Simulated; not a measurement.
Po+, 83 electrons, occupied as [Hg] 6p3.

All-electron calculation, Dirac Kohn-Sham, BLYP, spin-unpolarised, spherical densities, point nucleus; open shells fill j = l - 1/2 first. Program: a radial shooting solver on a logarithmic mesh with Libxc functionals.

Energy parts (Ry):
part                        energy
total                  -44497.2783
kinetic                 52306.9674
electron-nucleus      -112993.4475
Hartree                 17005.2615
exchange-correlation     -816.0597

Orbitals (lengths in bohr, moments of r in powers of bohr; r(max) is where P^2 peaks):
| orbital | occ. | eigenvalue (Ry) | r(max) | <r^4> | <r> |
|---|---|---|---|---|---|
| 1s1/2 | 2 | -6844.953 | 0.009467 | 3.130e-07 | 0.01553 |
| 2s1/2 | 2 | -1234.675 | 0.05545 | 0.00004440 | 0.06464 |
| 2p1/2 | 2 | -1186.666 | 0.04040 | 0.00002604 | 0.05291 |
| 2p3/2 | 4 | -1006.028 | 0.04835 | 0.00004325 | 0.06208 |
| 3s1/2 | 2 | -300.0056 | 0.1561 | 0.001597 | 0.1681 |
| 3p1/2 | 2 | -278.3281 | 0.1452 | 0.001378 | 0.1587 |
| 3p3/2 | 4 | -237.7438 | 0.1612 | 0.001999 | 0.1754 |
| 3d3/2 | 4 | -202.4158 | 0.1249 | 0.001301 | 0.1521 |
| 3d5/2 | 6 | -193.8484 | 0.1293 | 0.001452 | 0.1571 |
| 4s1/2 | 2 | -70.16688 | 0.3500 | 0.03442 | 0.3699 |
| 4p1/2 | 2 | -60.70620 | 0.3471 | 0.03605 | 0.3704 |
| 4p3/2 | 4 | -50.63513 | 0.3793 | 0.05128 | 0.4053 |
| 4d3/2 | 4 | -35.29787 | 0.3696 | 0.05791 | 0.4079 |
| 4d5/2 | 6 | -33.41966 | 0.3793 | 0.06420 | 0.4190 |
| 4f5/2 | 6 | -13.47013 | 0.3324 | 0.08922 | 0.4262 |
| 5s1/2 | 2 | -13.14451 | 0.7536 | 0.7706 | 0.8097 |
| 4f7/2 | 8 | -13.03075 | 0.3368 | 0.09427 | 0.4322 |
| 5p1/2 | 2 | -9.81423 | 0.7865 | 1.014 | 0.8592 |
| 5p3/2 | 4 | -7.81408 | 0.8620 | 1.506 | 0.9470 |
| 5d3/2 | 4 | -3.13380 | 0.9820 | 3.853 | 1.153 |
| 5d5/2 | 6 | -2.88062 | 1.011 | 4.454 | 1.193 |
| 6s1/2 | 2 | -1.77995 | 1.781 | 32.30 | 2.028 |
| 6p1/2 | 2 | -1.06329 | 2.062 | 72.14 | 2.435 |
| 6p3/2 | 1 | -0.86234 | 2.328 | 118.8 | 2.758 |

The highest occupied level is 6p3/2 at -11.733 eV. Summed over all electrons, <r^2> = 61.56 bohr^2, which gives a Langevin (diamagnetic) susceptibility term of -48.8 x 10^-6 cm^3/mol.

Run on one thread of a shared host, so times are rough (Arm Neoverse V2): 0.18 s of CPU time, 0.18 s wall, 14 iterations on 2648 mesh points.
